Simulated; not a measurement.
A nucleus of charge 92.5 with 92 electrons, 92 electrons, occupied as [Rn] 5f3 6d1 7s2.

Method: scalar-relativistic Kohn-Sham, LDA (Slater exchange, Perdew-Wang correlation), spin-polarised, spherical densities, point nucleus; open shells are filled with parallel spins first (spin-orbit coupling, left out, can overturn this in heavy ions); computed with a radial shooting solver on a logarithmic mesh with Libxc functionals.

Energy parts (eV):
part                       energy
total                  -771636.20
kinetic                 910620.58
electron-nucleus      -1956128.28
Hartree                 286452.33
exchange-correlation    -12580.82

Orbitals (lengths in bohr, moments of r in powers of bohr; r(max) is where P^2 peaks):
\begin{tabular}{lrrr}
orbital & occ. & eigenvalue (eV) & r(max) \\ \hline
1s up & 1 & -117580.9 & 0.008039 \\
1s down & 1 & -117580.9 & 0.008039 \\
2s up & 1 & -22036.45 & 0.04789 \\
2s down & 1 & -22036.42 & 0.04789 \\
2p up & 3 & -18267.81 & 0.04100 \\
2p down & 3 & -18267.78 & 0.04100 \\
3s up & 1 & -5578.449 & 0.1356 \\
3s down & 1 & -5578.169 & 0.1356 \\
3p up & 3 & -4534.479 & 0.1386 \\
3p down & 3 & -4534.189 & 0.1386 \\
3d up & 5 & -3638.430 & 0.1132 \\
3d down & 5 & -3638.193 & 0.1132 \\
4s up & 1 & -1430.229 & 0.3018 \\
4s down & 1 & -1430.009 & 0.3018 \\
4p up & 3 & -1089.419 & 0.3231 \\
4p down & 3 & -1089.215 & 0.3231 \\
4d up & 5 & -750.0236 & 0.3261 \\
4d down & 5 & -749.8002 & 0.3261 \\
4f up & 7 & -391.0101 & 0.2826 \\
4f down & 7 & -390.7010 & 0.2826 \\
5s up & 1 & -324.4456 & 0.6262 \\
5s down & 1 & -323.4455 & 0.6258 \\
5p up & 3 & -218.5540 & 0.6967 \\
5p down & 3 & -217.2810 & 0.6960 \\
5d up & 5 & -108.1865 & 0.7879 \\
5d down & 5 & -106.6288 & 0.7866 \\
5f up & 3 & -9.7487 & 1.034 \\
5f down & 0 & -8.0448 & 1.032 \\
6s up & 1 & -54.8886 & 1.326 \\
6s down & 1 & -53.1298 & 1.327 \\
6p up & 3 & -28.9984 & 1.581 \\
6p down & 3 & -27.4659 & 1.585 \\
6d up & 1 & -6.3672 & 2.275 \\
6d down & 0 & -5.4486 & 2.324 \\
7s up & 1 & -7.6850 & 3.250 \\
7s down & 1 & -7.1056 & 3.324 \\
\end{tabular}

The highest occupied level is 6d up at -6.367 eV. The configuration is held as typed, so some empty levels lie below it. Spin moment in Bohr magnetons: 4. Summed over all electrons, <r^2> = 92.42 bohr^2, which gives a Langevin (diamagnetic) susceptibility term of -73.2 x 10^-6 cm^3/mol. The density falls to 0.001 e/bohr^3 at r = 5.12 bohr.

Time and hardware: the calculation behind this needed 0.47 s of wall time on one thread (processor not recorded).
